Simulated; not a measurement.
Ideal-gas functions of CH5BrOSi (`OC([SiH3])Br`) at 298.15 K and 1 bar, from a frequency run at PBE0-D4/def2-TZVP.

Molar mass 141.04 g/mol, point group C1 (symmetry number 1), electronic degeneracy 1, moments of inertia 91.473, 251.258, 325.705 u Å². Harmonic wavenumbers (cm⁻¹, unscaled): 141, 165, 267, 298, 423, 486, 626, 672, 746, 910, 933, 942, 1095, 1163, 1250, 1404, 2226, 2254, 2267, 3079, 3814.

Use S(trans) = R[1.5 ln M + 2.5 ln T − 1.1517]; rotational temperatures θ = 24.2544 K / I; S(rot) = R[ln(√π/σ · √(T³/θAθBθC)) + 1.5]; for each mode x = 1.438777 ν̃/T, S = R[x/(eˣ − 1) − ln(1 − e⁻ˣ)] and H = RT x/(eˣ − 1); 1 cm⁻¹ = 0.0119627 kJ/mol; R = 8.31446 J/(mol·K).

Task: By hand: the entropy, in J/(mol·K).

Result: Translation 170.6. Rotation: θ = 0.2652, 0.0965, 0.0745 K, giving 114.3. Vibration, mode by mode: 11.67, 10.43, 6.76, 5.98, 3.69, 2.90, 1.70, 1.43, 1.07, 0.56, 0.51, 0.49, 0.27, 0.20, 0.14, 0.07, 0.00, 0.00, 0.00, 0.00, 0.00, in all 47.9. Electronic 0.0. Sum 332.8 J/(mol·K).

Task: By hand: H − E and G − E in kJ/mol, counted from the electronic energy.

Result: Zero-point energy ½ × 25161 × 0.0119627 = 150.5; thermal vibration 8.6; translation, rotation and pV give 4 RT = 9.9. H − E = 169.0 kJ/mol, and G − E = 169.0 − 298.15 × 332.8/1000 = 69.8 kJ/mol.

Vibration gives 14 % of the entropy, 11.7 J/(mol·K) of it from the mode under 150 cm⁻¹: soft modes count most, and the harmonic formula is weakest for them. The sum counts one conformer and one mirror image; others add a mixing term.

Wall times of runs on this molecule (9 atoms): PBE0-D4/def2-TZVP relaxation, 29 s; PBE0-D4/def2-TZVP vibrational analysis, 2.1 min. They ran on 4 threads of Arm Neoverse V1. The hosts were shared with other jobs. The program was a development build.
